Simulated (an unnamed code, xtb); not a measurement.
One start, two levels: C2H9NSi (intended: SMILES CNC[SiH3]), every atom displaced at random, sigma 0.30 A.

```xyz
13

C     -0.9752     1.2473    -0.0215
N      0.2683     0.8950    -1.1879
C      0.7425     0.6077    -0.1619
Si     0.6221    -1.5336     1.1853
H     -1.4167     1.8684    -1.4720
H     -1.2763     2.2885     0.8730
H     -2.1748     0.5847    -0.2598
H     -0.1318     0.0734    -1.8298
H      1.9435     0.0499    -0.1512
H      0.9953     0.8195     0.8868
H      1.6635    -2.4871     1.7870
H      0.4063    -2.6994    -0.6440
H     -0.6667    -1.7142     0.9960
```
Charge 0, spin multiplicity 1.

With GFN2-xTB in xtb 6.7.1 the first stationary point (minimum) lies 346.6 kcal/mol below the start; the intended bonds are there; point group C1.

Problem. What does B3LYP (VWN5)/def2-TZVP, restricted in the unnamed code give from the same start?

Solution. The same connectivity: the first stationary point (minimum) lies 375.3 kcal/mol below the start; the intended bonds are there; point group C1.
Bonds (Å): C1–N2 1.456, C1–H5 1.091, C1–H6 1.093, C1–H7 1.101, N2–C3 1.467, N2–H8 1.013, C3–Si4 1.909, C3–H9 1.095, C3–H10 1.095, Si4–H11 1.486, Si4–H12 1.487, Si4–H13 1.484; angles (°): N2–C1–H5 109.2, N2–C1–H6 109.2, N2–C1–H7 115.0, H5–C1–H6 107.6, H5–C1–H7 108.1, H6–C1–H7 107.5, C1–N2–C3 115.0, C1–N2–H8 110.2, C3–N2–H8 110.3, N2–C3–Si4 117.9, N2–C3–H9 108.3, N2–C3–H10 108.2, Si4–C3–H9 107.2, Si4–C3–H10 109.3 (the first ones only). B3LYP (VWN5): Another start of this set ends 23.4 kcal/mol lower at this level (CCN[SiH3]; C1). Bonds are judged by distance (1.2 times the sum of covalent radii, 1.32 for bridging hydrogen, 1.5 where pieces are held stiffly; atoms across a flat four-ring of two O, N, S or halogen bridges, and doubly bridged s-block atoms, are not joined).
